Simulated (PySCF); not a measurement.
BO, charge +1, singlet, at a GFN2-xTB geometry (a state made from the parent by changing its charge). Base run: PBE/def2-TZVP run with PySCF.

PySCF was given this input:
```python
from pyscf import gto, scf, dft, solvent

mol = gto.Mole()
mol.atom = '''
    B    -0.000000   -0.000000   -0.704565
    O     0.000000    0.000000    0.440353
'''
mol.basis = 'def2-tzvp'
mol.charge = 1
mol.spin = 0
mol.verbose = 4
mol.build()

mf = dft.RKS(mol)
mf.xc = 'pbe'
mf.kernel()
mf.analyze()
```

Base: HOMO-LUMO gap (eV) 1.78.

A changed run: ΔE vs base (kcal/mol) -34.76; HOMO-LUMO gap (eV) 1.87.

### Question
Which change was made?
(A) model = IEF-PCM; solvent = toluene; vdw_scale = 1.1
(B) model = IEF-PCM; solvent = toluene; vdw_scale = 1.0
(C) model = IEF-PCM; solvent = toluene; r_probe = 0.5
(D) model = ddCOSMO; solvent = toluene
(E) model = C-PCM; solvent = toluene

### Answer
C, model = IEF-PCM; solvent = toluene; r_probe = 0.5

The base is the gas phase, so ΔE is the electrostatic part of solvation at a fixed geometry, without cavity and dispersion terms.
